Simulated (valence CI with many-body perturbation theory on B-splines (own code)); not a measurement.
**Level structure of Th IX**

Computed by relativistic CI+MBPT: four valence electrons over a frozen Dirac-Fock core [Xe] 4f14 5d10, radial functions for each j: 7 s, 7 p, 7 d, 7 f, 4 g, 2 h, with the one-electron correlation potential Σ1, the two-electron term Σ2, the three-electron term Σ3, Breit, model QED; selected CI, second order for the rest, scaled by the run's own slope (own B-spline code, finite nucleus).

No measured spectrum was set against this ion. As an estimate, levels hold to about 250 cm⁻¹ or 0.2 % of their energy and the worst to 1 %, as in measured heavy ions of charge 2 to 7; those with d or f electrons hold less well. The list stops below the first excitations out of the core.

Levels 46 to 90 of 97, with energies above the lowest level, (6s^2 6p1/2^2) J=0. "Leading %" is the weight of the configuration and term that name the level; weights of strongly mixed levels are sums over their largest components and can fall short. In the jj column 3d3/2^4 stands for four electrons in 3d with j = 3/2. Lifetimes count E1, E2, E3, M1 and M2 decay at the calculated energies, and are blank where another channel may lead or the interval is too uncertain; long ones can be off by a factor of two.

| No. | Configuration | Term | J | E (eV) | Leading % | Second component | Leading jj | Lifetime |
| --- | --- | --- | --- | --- | --- | --- | --- | --- |
| 46 | 6s²6p6d | ³F° | 4 | 47.152 | 64 | 17 % 5f6s6p² ⁵G° | 6s^2 6p3/2 6d5/2 (64 %) | 1.46 ns |
| 47 | 6s²6p6d | ³P° | 1 | 47.429 | 28 | 27 % 6s²6p7s ³P° | 6s^2 6p3/2 6d3/2 (38 %) | 15.9 ps |
| 48 | 5f²6s² | ¹D | 2 | 47.438 | 64 | 28 % 5f²6s² ³P | 5f5/2 5f7/2 6s^2 (64 %) | 471 ns |
| 49 | 6s²6p6d | ³P° | 0 | 47.593 | 77 | 9 % 5f6s6p² ³P° | 6s^2 6p3/2 6d3/2 (77 %) | 18.8 ps |
| 50 | 5f6s6p² | ⁵G° | 3 | 47.619 | 18 | 17 % 6s²6p6d ³F° | 5f5/2 6s 6p1/2 6p3/2 (46 %) | 39.2 ps |
| 51 | 5f²6s² | ³P | 0 | 47.633 | 94 |  | 5f5/2^2 6s^2 (73 %) | 853 ns |
| 52 | 5f6s6p² | ⁵G° | 4 | 47.639 | 45 | 26 % 6s²6p6d ³F° | 5f5/2 6s 6p1/2 6p3/2 (49 %) | 1.58 ns |
| 53 | 5f6s6p² | ⁵F° | 2 | 47.678 | 39 | 16 % 5f6s6p² ⁵G° | 5f5/2 6s 6p1/2 6p3/2 (78 %) | 102 ps |
| 54 | 5f²6s² | ¹I | 6 | 47.839 | 96 |  | 5f5/2 5f7/2 6s^2 (74 %) | 59.0 μs |
| 55 | 5f²6s² | ³P | 1 | 47.856 | 98 |  | 5f5/2 5f7/2 6s^2 (98 %) | 562 ns |
| 56 | 5f6s6p² | ⁵F° | 1 | 47.941 | 70 | 10 % 5f6s6p² ³D° | 5f5/2 6s 6p1/2 6p3/2 (86 %) | 122 ps |
| 57 | 5f6s6p² | ⁵G° | 5 | 48.108 | 62 | 27 % 5f6s6p² ⁵F° | 5f7/2 6s 6p1/2 6p3/2 (88 %) | 8.43 ns |
| 58 | 5f²6s² | ³P | 2 | 48.287 | 70 | 26 % 5f²6s² ¹D | 5f7/2^2 6s^2 (82 %) | 820 ns |
| 59 | 5f6s6p² | ⁵D° | 3 | 48.722 | 34 | 21 % 5f6s6p² ³G° | 5f7/2 6s 6p1/2 6p3/2 (87 %) | 878 ps |
| 60 | 5f6s6p² | ³G° | 4 | 48.811 | 44 | 27 % 5f6s6p² ⁵D° | 5f7/2 6s 6p1/2 6p3/2 (47 %) | 1.16 ns |
| 61 | 5f6s6p² | ³G° | 5 | 49.120 | 44 | 30 % 5f6s6p² ⁵F° | 5f5/2 6s 6p1/2 6p3/2 (49 %) | 1.73 ns |
| 62 | 5f6s6p² | ⁵D° | 2 | 49.449 | 31 | 20 % 5f6s6p² ³D° | 5f5/2 6s 6p1/2 6p3/2 (56 %) | 134 ps |
| 63 | 5f6s6p² | ³F° | 3 | 49.610 | 27 | 22 % 6s²6p6d ¹F° | 5f5/2 6s 6p1/2 6p3/2 (53 %) | 64.4 ps |
| 64 | 5f6s6p² | ⁵D° | 1 | 49.780 | 28 | 19 % 6s²6p6d ¹P° | 5f5/2 6s 6p1/2 6p3/2 (46 %) | 95.6 ps |
| 65 | 5f6s6p² | ⁵G° | 6 | 49.799 | 55 | 42 % 5f6s6p² ³H° | 5f7/2 6s 6p1/2 6p3/2 (92 %) | 2.74 ns |
| 66 | 5f6s6p² | ³G° | 4 | 50.113 | 33 | 30 % 5f6s6p² ⁵F° | 5f7/2 6s 6p1/2 6p3/2 (61 %) | 1.21 ns |
| 67 | 5f6s6p² | ³D° | 2 | 50.140 | 36 | 16 % 5f6s6p² ⁵F° | 5f7/2 6s 6p1/2 6p3/2 (65 %) | 113 ps |
| 68 | 6s²6p6d | ³D° | 3 | 50.463 | 37 | 26 % 6s²6p6d ¹F° | 6s^2 6p3/2 6d5/2 (61 %) | 29.6 ps |
| 69 | 5f6s6p² | ⁵D° | 0 | 50.484 | 57 | 26 % 5f6s6p² ³P° | 5f5/2 6s 6p1/2 6p3/2 (73 %) | 120 ps |
| 70 | 5f6s6p² | ³G° | 3 | 50.496 | 44 | 26 % 5f6s6p² ³D° | 5f7/2 6s 6p1/2 6p3/2 (44 %) | 98.1 ps |
| 71 | 6s²6p6d | ¹P° | 1 | 50.674 | 31 | 22 % 6s²6p6d ³P° | 6s^2 6p3/2 6d5/2 (51 %) | 64.8 ps |
| 72 | 5f6s6p² | ³F° | 4 | 50.778 | 45 | 20 % 5f6s6p² ¹G° | 5f7/2 6s 6p1/2 6p3/2 (47 %) | 376 ps |
| 73 | 5f6s6p² | ³F° | 2 | 51.013 | 25 | 14 % 6s6p³ ³P° | 5f5/2 6s 6p1/2 6p3/2 (40 %) | 38.2 ps |
| 74 | 5f²6s² | ¹S | 0 | 51.045 | 90 |  | 5f7/2^2 6s^2 (72 %) | 40.3 ns |
| 75 | 5f6s6p² | ³G° | 5 | 51.228 | 56 | 18 % 5f6s6p² ³H° | 5f7/2 6s 6p1/2 6p3/2 (59 %) | 1.03 ns |
| 76 | 5f6s6p² | ³H° | 4 | 51.512 | 37 | 10 % 5f6s6p² ³G° | 5f5/2 6s 6p1/2 6p3/2 (78 %) | 119 ps |
| 77 | 5f6s6p² | ³F° | 2 | 51.643 | 55 | 13 % 5f6s6p² ³D° | 5f7/2 6s 6p1/2 6p3/2 (70 %) | 130 ps |
| 78 | 5f6s6p² | ³D° | 1 | 51.779 | 54 | 13 % 5f6s6p² ³P° | 5f7/2 6s 6p1/2 6p3/2 (56 %) | 70.1 ps |
| 79 | 5f6s6p² | ¹F° | 3 | 52.030 | 48 | 23 % 5f6s6p² ³F° | 5f5/2 6s 6p1/2 6p3/2 (49 %) | 136 ps |
| 80 | 5f6s6p² | ¹G° | 4 | 52.471 | 34 | 20 % 5f6s6p² ³F° | 5f7/2 6s 6p1/2 6p3/2 (75 %) | 144 ps |
| 81 | 5f6s6p² | ³D° | 3 | 52.617 | 50 | 15 % 5f6s6p² ³F° | 5f7/2 6s 6p1/2 6p3/2 (84 %) | 79.1 ps |
| 82 | 5f6s6p² | ¹P° | 1 | 52.689 | 31 | 23 % 5f6s6p² ³D° | 5f5/2 6s 6p1/2 6p3/2 (31 %) | 42.7 ps |
| 83 | 5f6s6p² | ³F° | 2 | 52.744 | 45 | 32 % 5f6s6p² ¹D° | 5f5/2 6s 6p1/2 6p3/2 (74 %) | 44.1 ps |
| 84 | 5f6s6p² | ¹H° | 5 | 52.929 | 34 | 27 % 5f6s6p² ³G° | 5f7/2 6s 6p1/2 6p3/2 (89 %) | 105 ps |
| 85 | 5f6s6p² | ¹D° | 2 | 53.165 | 27 | 18 % 5f6s6p² ³D° | 5f5/2 6s 6p1/2 6p3/2 (50 %) | 66.8 ps |
| 86 | 5f6s6p² | ³G° | 3 | 53.202 | 44 | 15 % 5f6s6p² ¹F° | 5f5/2 6s 6p1/2 6p3/2 (77 %) | 42.8 ps |
| 87 | 5f6s6p² | ³G° | 4 | 53.286 | 40 | 21 % 5f6s6p² ¹G° | 5f7/2 6s 6p1/2 6p3/2 (87 %) | 44.8 ps |
| 88 | 5f6s6p² | ³D° | 2 | 53.542 | 36 | 34 % 5f6s6p² ³P° | 5f7/2 6s 6p1/2 6p3/2 (78 %) | 59.8 ps |
| 89 | 6s6p²6d | ⁵F | 1 | 53.914 | 42 | 18 % 6s6p²6d ³D | 6s 6p1/2^2 6d3/2 (73 %) | 293 ps |
| 90 | 5f6s6p² | ³F° | 3 | 54.113 | 40 | 24 % 5f6s6p² ³D° | 5f7/2 6s 6p1/2 6p3/2 (85 %) | 37.6 ps |

Where two levels of one J and parity lie close, their mixing, g and order are uncertain.

The run behind this took 4.1 min on one thread of Intel Xeon at 2.3 GHz. The host was shared, so the time is rough.
